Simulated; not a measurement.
Results of a calculation; reference values are marked as such.
Species: Xe IV. Configuration: [Kr] 4d10 5s2 5p1 5d2 (not the ground configuration).

Level of theory: scalar-relativistic Kohn-Sham, exchange-only LDA, spin-unpolarised, spherical densities, point nucleus (a radial shooting solver on a logarithmic mesh with Libxc functionals).

Energy parts (hartree):
| part | energy |
|---|---|
| total | -7432.61015 |
| kinetic | 7818.52486 |
| electron-nucleus | -17933.35467 |
| Hartree | 2856.37065 |
| exchange | -174.15099 |

Orbitals (lengths in bohr, moments of r in powers of bohr; <r^-3> diverges for s and p1/2):
orbital  occ.  eigenvalue (hartree)  <r^-3>      <r^4>
1s          2             -1263.193       -  2.441e-06
2s          2             -197.7828       -  0.0004132
2p          6             -177.7065    6164  0.0002990
3s          2             -41.53008       -    0.01758
3p          6             -35.04523    1189    0.01841
3d         10             -25.40017   163.9    0.01588
4s          2              -8.60448       -     0.4934
4p          6              -6.54577   240.3     0.6693
4d         10              -3.53983   25.68      1.303
4f          0              -0.65656   1.481      36.80
5s          2              -1.93792       -      15.84
5p          1              -1.43220   35.88      27.95
5d          2              -0.78828   2.720      99.73
6s          0              -0.70044       -      315.0

The highest occupied level is 5d at -21.450 eV. Summed over all electrons, <r^2> = 43.06 bohr^2, which gives a Langevin (diamagnetic) susceptibility term of -34.1 x 10^-6 cm^3/mol. The density falls to 0.001 e/bohr^3 at r = 4.18 bohr.

Timing: the calculation behind this needed 0.11 s on one thread (processor not recorded).
